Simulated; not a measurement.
Reactions of C4H13ClHfN2O (`C[N](C)[Hf]([OH])([Cl])[N](C)C`).

Gas-phase electronic energies from the program, PBE0-D4/def2-TZVP geometries. CBS: MP2 limit from def2 TZ/QZ plus the TZ coupled-cluster correction, frozen cores. This one scheme is used for every species. DFT in def2-TZVPP. B3LYP here is the variant with VWN-RPA as its local correlation; programs differ in this. Elements past krypton have def2 core potentials. For Hf outer-core shells are correlated without core-valence functions, which leaves a few kJ/mol of doubt a bond. One conformer a species, not always the lowest.

```csv
reaction,B3LYP-D4 (kcal/mol),MP2/CBS(def2) (kcal/mol)
`C[N](C)[Hf]([OH])([Cl])[N](C)C` + CH₃OH → `C[O][Hf]([Cl])([N](C)C)[N](C)C` + H₂O,-2.5,-3.2
`C[N](C)[Hf]([OH])([Cl])[N](C)C` + `C#C` → `C#[C][Hf]([OH])([Cl])[N](C)C` + `CNC`,7.3,8.0
`C[N](C)[Hf]([OH])([Cl])[N](C)C` + `CCO` → `CC[O][Hf]([Cl])([N](C)C)[N](C)C` + H₂O,-3.3,-4.4
`C[N](C)[Hf]([OH])([Cl])[N](C)C` + `COCO` → `C[O][Hf]([Cl])([N](C)C)[N](C)C` + `OCO`,0.6,1.3
`C[N](C)[Hf]([OH])([Cl])[N](C)C` + NH₃ → `C[N](C)[Hf]([NH2])([OH])[Cl]` + `CNC`,2.0,3.8
`C[N](C)[Hf]([OH])([Cl])[N](C)C` → `C[NH][Hf]([Cl])([O]C)[N](C)C`,4.9,7.8
`C[N](C)[Hf]([OH])([Cl])[N](C)C` + `CCNCC` → `CC[N](CC)[Hf]([OH])([Cl])[N](C)C` + `CNC`,1.4,-0.1
```

Question: Give the CCSD(T)/CBS values in the same order. (Estimate.)

Answer: Computed: -2.8, 7.5, -3.9, 1.2, 2.8, 6.4, 0.3 kcal/mol.

Largest T1 diagnostic: 0.015, for `C#[C][Hf]([OH])([Cl])[N](C)C`.

Wall times of runs on species here (3 to 28 atoms): PBE0-D4/def2-TZVPP single point (16 runs), 0.2 to 18 s each on 2 to 11 threads, plus one NVIDIA H100 GPU for 7 of the runs; PBE0-D4/def2-TZVP vibrational analysis (9 runs), 0.8 s to 4 min each on 2 to 4 threads, plus one NVIDIA H100 GPU for 2 of the runs. They ran on AMD EPYC 7R13 or Arm Neoverse V2 (where recorded). Some hosts and some GPUs were shared, and the program was a development build.
